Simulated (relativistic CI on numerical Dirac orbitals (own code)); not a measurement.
Calculated at this level of theory: Dirac-Coulomb-Breit CI, separate exchange-only KLI orbitals for each configuration, QED by a radiative potential, valence Slater integrals scaled by 0.85, P86 correlation energy added to each configuration (own radial code, finite nucleus).

CI space (outside the closed core [Rn] 5f14): 6d10.7s, 6d9.7s2, 6d10.7p, 6d10.7d, 6d9.7s.7p, 6d9.7s.6f, 6d10.7f, 6d10.8s, 6d10.6f, 6d10.8p, 6d9.7s.8s, 6d9.7s.7d, 6d10.9s, 6d9.7s.8p, 6d10.8d, 6d10.9p, 6d10.5g, 6d10.10s, 6d9.7s.9s, 6d10.9d, 6d10.8f, 6d9.7s.8d. Double excitations out of closed p, d and f shells are left out; levels of such configurations are missing from the list, as are those of other unlisted configurations, and high levels can miss mixing partners.

At this charge configurations can still be misplaced by up to about 7 % of their energy. Levels and lines within the n = 5 or 6 shells can be off by up to 10 % or somewhat more, and those that change n by about 2 %, since core polarisation is missing.

Outline of the computed level scheme of Mc V. Lowest level of each configuration: 6d10.7s 2S_1/2 at 0.0000 eV; 6d9.7s2 2D_5/2 at 4.9771 eV; 6d10.7p 2P°_1/2 at 11.6556 eV; 6d9.7s.7p 4P°_5/2 at 14.5762 eV; 6d10.8s 2S_1/2 at 31.8853 eV; 6d10.7d 2D_3/2 at 32.9065 eV; 6d10.6f 2F°_7/2 at 34.8258 eV; 6d10.8p 2P°_1/2 at 35.6603 eV; 6d9.7s.8s 4D_7/2 at 36.3668 eV.

Some strong electric-dipole decays among the lowest 39 levels: 6d9.7s.7p 2D°_3/2 → 6d9.7s2 2D_3/2 (2.1e+10 s⁻¹); 6d9.7s.7p 2P°_1/2 → 6d9.7s2 2D_3/2 (2.0e+10 s⁻¹); 6d9.7s.7p 2D°_5/2 → 6d9.7s2 2D_5/2 (2.0e+10 s⁻¹); 6d9.7s.7p 2F°_7/2 → 6d9.7s2 2D_5/2 (1.9e+10 s⁻¹); 6d9.7s.7p 2P°_3/2 → 6d9.7s2 2D_5/2 (1.9e+10 s⁻¹); 6d9.7s.7p 2F°_5/2 → 6d9.7s2 2D_3/2 (1.8e+10 s⁻¹); 6d9.7s.7p 2P°_1/2 → 6d10.7s 2S_1/2 (1.1e+10 s⁻¹); 6d10.7d 2D_3/2 → 6d10.7p 2P°_1/2 (1.1e+10 s⁻¹).

LS names give the leading component of a level, which can be under half, so a name can repeat, a term be missing and a line seem to break the LS rules.

The run behind this needed 3.8 s on one thread of Arm Neoverse V1. The host was shared with other jobs, which can slow a run.
